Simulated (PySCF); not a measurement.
Computed properties of C₃H₆N₂Si, SMILES C1=NC[SiH2]N=C1

C3H6N2Si, SMILES C1=NC[SiH2]N=C1. The structure is a stationary point at B3LYP-D3(BJ)/def2-SVP. This is a generated structure with no PubChem entry under its InChIKey; it may be hypothetical. One conformer was computed; it need not be the lowest. All values are computed for the isolated molecule unless a solvent is named; none is compared with measurement here.

**Structure.** All 30 harmonic modes at B3LYP-D3(BJ)/def2-SVP (PySCF) are real, so it is a minimum. With heavy atoms numbered as in [CH:1]1=[N:2][CH2:3][SiH2:4][N:5]=[CH:6]1, the shortest bond between them is N5–C6 at 1.274 Å and the longest C3–Si4 at 1.901 Å.

**Vibrations.** The strongest infrared lines (harmonic, unscaled, degenerate partners summed) lie at 960 cm⁻¹ (129 km/mol, H 95 %), 2243 cm⁻¹ (118 km/mol, H 97 %), 2226 cm⁻¹ (118 km/mol, H 97 %). The softest mode is at 85 cm⁻¹ and the zero-point energy is 54.6 kcal/mol.

**Electronic structure.** ωB97X/def2-TZVP (PySCF) places the frontier levels at -8.90 and -0.04 eV, a gap of 8.86 eV, and gives a dipole moment of 0.54 D and a mean polarisability of 69.8 bohr³. PBE/def2-TZVP (PySCF) at the same geometry gives -5.21 and -3.25 eV, so its gap is 6.90 eV narrower. An orbital gap is neither the optical nor the fundamental gap.

**Excitations.** TDDFT-PBE0/def2-SVPD (PySCF) has S1 at 2.57 eV (482 nm, f = 0.002, dark); the most intense of the 10 singlets computed lies at 6.91 eV (f = 0.08). T1 (TDA) is at 2.03 eV. TDDFT-PBE/def2-SVPD (PySCF) puts S1 at 2.14 eV.

**NMR.** GIAO shifts at B3LYP/pcSseg-1 (PySCF) (non-relativistic, atoms alike by connectivity averaged): ¹³C from 38.8 to 172.9 ppm against TMS; ¹H from 3.8 to 8.7 ppm against TMS; ²⁹Si at -52.0 ppm against TMS.

**Solvation.** SMD-M06-2X/def2-SVP (PySCF) gives -4.9 kcal/mol in water, -4.9 kcal/mol in N,N-dimethylformamide, -3.3 kcal/mol in benzene (1 M in both phases, gas-phase geometry).
